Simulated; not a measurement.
Species: Rn II. Configuration: [Hg] 6p5.

Calculated with a radial shooting solver on a logarithmic mesh with Libxc functionals: Dirac Kohn-Sham, BLYP, spin-unpolarised, spherical densities, point nucleus; open shells fill j = l - 1/2 first.

Energy parts (hartree):
part                       energy
total                 -23622.1243
kinetic                28043.8649
electron-nucleus      -60207.2771
Hartree                 8966.5850
exchange-correlation    -425.2971

Orbitals (lengths in bohr, moments of r in powers of bohr; r(max) is where P^2 peaks; r(90%) holds 90 % of the orbital's charge):
| orbital | occ. | eigenvalue (hartree) | <r^2> | r(90%) | r(max) | <1/r> |
|---|---|---|---|---|---|---|
| 1s1/2 | 2 | -3618.818 | 0.0003148 | 0.0277 | 0.009112 | 109.5 |
| 2s1/2 | 2 | -658.5752 | 0.004692 | 0.0984 | 0.05362 | 27.30 |
| 2p1/2 | 2 | -633.4977 | 0.003277 | 0.0857 | 0.03889 | 27.21 |
| 2p3/2 | 4 | -532.3470 | 0.004452 | 0.0982 | 0.04708 | 21.08 |
| 3s1/2 | 2 | -161.7181 | 0.03036 | 0.240 | 0.1510 | 9.983 |
| 3p1/2 | 2 | -150.3782 | 0.02747 | 0.231 | 0.1403 | 9.884 |
| 3p3/2 | 4 | -127.5001 | 0.03371 | 0.255 | 0.1568 | 8.273 |
| 3d3/2 | 4 | -109.1575 | 0.02553 | 0.229 | 0.1212 | 8.176 |
| 3d5/2 | 6 | -104.3698 | 0.02721 | 0.236 | 0.1257 | 7.830 |
| 4s1/2 | 2 | -38.78284 | 0.1435 | 0.511 | 0.3379 | 4.258 |
| 4p1/2 | 2 | -33.79206 | 0.1446 | 0.517 | 0.3347 | 4.146 |
| 4p3/2 | 4 | -28.04030 | 0.1742 | 0.567 | 0.3674 | 3.589 |
| 4d3/2 | 4 | -19.98376 | 0.1777 | 0.583 | 0.3569 | 3.400 |
| 4d5/2 | 6 | -18.91289 | 0.1876 | 0.599 | 0.3666 | 3.279 |
| 4f5/2 | 6 | -8.39526 | 0.1938 | 0.635 | 0.3186 | 2.974 |
| 4f7/2 | 8 | -8.13650 | 0.1993 | 0.644 | 0.3229 | 2.929 |
| 5s1/2 | 2 | -7.70516 | 0.6622 | 1.09 | 0.7204 | 1.824 |
| 5p1/2 | 2 | -5.89793 | 0.7403 | 1.16 | 0.7487 | 1.706 |
| 5p3/2 | 4 | -4.69354 | 0.9022 | 1.28 | 0.8227 | 1.502 |
| 5d3/2 | 4 | -2.11090 | 1.280 | 1.56 | 0.9207 | 1.249 |
| 5d5/2 | 6 | -1.94821 | 1.366 | 1.62 | 0.9478 | 1.204 |
| 6s1/2 | 2 | -1.11237 | 3.805 | 2.65 | 1.641 | 0.7092 |
| 6p1/2 | 2 | -0.68047 | 5.278 | 3.16 | 1.858 | 0.5987 |
| 6p3/2 | 3 | -0.53575 | 6.839 | 3.61 | 2.097 | 0.5186 |

The highest occupied level is 6p3/2 at -14.578 eV. For comparison, the ionisation energy in NIST's Atomic Spectra Database is 19.0 eV (theoretical). In exact Kohn-Sham theory the highest level is minus the ionisation energy, but local and semilocal functionals leave it too shallow, through self-interaction and a potential that decays too fast; potentials with the right tail come closer. The density falls to 0.001 e/bohr^3 at r = 4.29 bohr.

Beside tabulated values, note that spin-unpolarised runs miss the spin-polarisation part of the exchange energy of open shells.

Cost: the run behind this needed 0.17 s on one thread (processor not recorded).
